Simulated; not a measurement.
The numbers below are computed, except where a source is named.
Spin polarisation of the 6d4 shell in Sg. Start: [Rn] 5f14 6d(up 2, down 2) 7s2; electrons of 6d are moved from spin down to spin up, other shells keep equal spins. Code: a radial shooting solver on a logarithmic mesh with Libxc functionals. Model: scalar-relativistic Kohn-Sham, LDA (Slater exchange, Perdew-Wang correlation), spin-polarised, spherical densities, point nucleus.

\begin{tabular}{lrrrrrr}
moment (Bohr magnetons) & E - E(0) (eV) & e(6d up) (eV) & e(6d down) (eV) & 7s down minus up (eV) & 5f down minus up (eV) & 6p down minus up (eV) \\ \hline
0 & 0.000 & -3.866 & -3.866 & 0.000 & 0.000 & 0.000 \\
1 & -0.109 & -4.069 & -3.631 & 0.375 & 0.099 & 0.344 \\
2 & -0.438 & -4.241 & -3.362 & 0.754 & 0.199 & 0.688 \\
3 & -0.988 & -4.381 & -3.056 & 1.142 & 0.297 & 1.031 \\
4 & -1.762 & -4.483 & -2.709 & 1.539 & 0.394 & 1.374 \\
\end{tabular}

At moment 4 the spin-polarisation energy is -1.762 eV and the 6d exchange splitting 1.774 eV, that is 0.444 eV per Bohr magneton; E = -I m^2/4 would give I = 0.441 eV.

Time and hardware: 5 timed runs behind this needed 0.63 to 0.74 s of wall time each (median 0.65 s), on one thread (processor not recorded).
